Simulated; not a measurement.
A nudged elastic band was laid between two geometries of C2H8OSi + H2 (14 atoms, charge 0, multiplicity 1).

Computed with UKS B3LYP-D4/6-31G* in the program.

```yaml
movable_images: 5
climbing_image: yes
spring: 5.0 eV/Å²
optimiser: quadratic models (default)
start_path: through a guess of the saddle point
force_threshold: 0.05 eV/Å
iteration_limit: 60
end_points: relaxed
```

Image 0:

```xyz
14
Properties=species:S:1:pos:R:3
Si -1.199 0.214 0.494
C 0.058 -0.783 -0.478
C 0.708 0.023 -1.616
H -2.283 0.702 -0.415
H -0.551 1.428 1.080
O -1.812 -0.782 1.687
H 2.622 0.782 1.740
H 1.903 0.930 1.626
H 0.825 -1.149 0.216
H -0.440 -1.675 -0.879
H 1.234 0.906 -1.233
H 1.438 -0.580 -2.167
H -0.039 0.374 -2.338
H -2.465 -0.389 2.283
```

Image 6:

```xyz
14
Properties=species:S:1:pos:R:3
Si -1.292 1.440 1.226
C 0.722 -1.454 -0.708
C 1.212 -0.197 -1.430
H -1.858 0.983 -0.076
H -2.358 2.217 1.922
O -0.736 0.171 2.156
H 0.414 -1.224 0.318
H -0.122 2.316 0.988
H 1.509 -2.216 -0.658
H -0.136 -1.900 -1.226
H 2.066 0.253 -0.910
H 1.528 -0.420 -2.457
H 0.423 0.563 -1.487
H -1.373 -0.532 2.342
```

(1) What changes between the two ends?

(2) What energy profile does the band end with?

(3) What is the geometry of the highest image?

Results:

(1) Bonds broken: Si1–C2, H7–H8. Bonds formed: Si1–H8, C2–H7. C2H8OSi + H2 becomes C2H6 + H4OSi.

(2) It converged. The highest image is number 3 of 0 to 6, 3.03 eV above the first end and 3.38 eV above the last; the last end lies 0.34 eV below the first. Neighbouring images differ by up to 3.2 eV, so the band resolves the path poorly. A vibrational analysis at the climbing image gives one clearly imaginary mode, 1624i cm⁻¹: a first-order saddle point. The orbitals stay closed-shell, which can raise the energy where a bond breaks towards radicals; this wasn't checked here.

```json
{"image": "0", "path coordinate (Å)": "0.00", "energy (eV)": "0.00", "Si1–C2 (Å)": "1.88", "H7–H8 (Å)": "0.74", "Si1–H8 (Å)": "3.38"}
{"image": "1", "path coordinate (Å)": "1.45", "energy (eV)": "0.02", "Si1–C2 (Å)": "1.88", "H7–H8 (Å)": "0.74", "Si1–H8 (Å)": "3.34"}
{"image": "2", "path coordinate (Å)": "2.90", "energy (eV)": "0.32", "Si1–C2 (Å)": "1.90", "H7–H8 (Å)": "0.74", "Si1–H8 (Å)": "2.65"}
{"image": "3", "path coordinate (Å)": "4.35", "energy (eV)": "3.03", "Si1–C2 (Å)": "2.18", "H7–H8 (Å)": "1.11", "Si1–H8 (Å)": "1.70"}
{"image": "4", "path coordinate (Å)": "6.56", "energy (eV)": "-0.19", "Si1–C2 (Å)": "3.49", "H7–H8 (Å)": "2.04", "Si1–H8 (Å)": "1.48"}
{"image": "5", "path coordinate (Å)": "8.77", "energy (eV)": "-0.31", "Si1–C2 (Å)": "3.88", "H7–H8 (Å)": "2.64", "Si1–H8 (Å)": "1.48"}
{"image": "6", "path coordinate (Å)": "10.98", "energy (eV)": "-0.34", "Si1–C2 (Å)": "4.02", "H7–H8 (Å)": "3.64", "Si1–H8 (Å)": "1.48"}
```

(3) 
```xyz
14
Properties=species:S:1:pos:R:3:forces:R:3
Si -0.697 0.473 0.902 -0.02 -0.01 0.05
C 0.624 -0.718 -0.367 0.01 0.02 0.00
C 0.788 0.112 -1.642 0.00 0.00 -0.02
H -1.740 0.238 -0.169 0.00 0.00 0.00
H -0.219 1.857 0.683 0.00 0.00 0.00
O -1.617 0.021 2.226 0.00 0.01 -0.04
H 0.744 -0.257 0.961 -0.01 -0.02 0.00
H 0.612 0.198 1.960 0.01 0.01 -0.01
H 1.595 -1.162 -0.086 0.00 0.00 -0.01
H -0.056 -1.569 -0.495 0.00 0.00 0.00
H 1.485 0.942 -1.487 0.00 0.00 0.01
H 1.178 -0.498 -2.467 0.00 -0.01 0.01
H -0.170 0.532 -1.966 0.00 0.00 0.00
H -2.528 -0.168 1.945 0.00 0.00 0.01
```

Time of the run: 120 s on 2 threads of AMD EPYC 9B45 (Zen 5), on a shared host, peak memory 0.25 GiB.
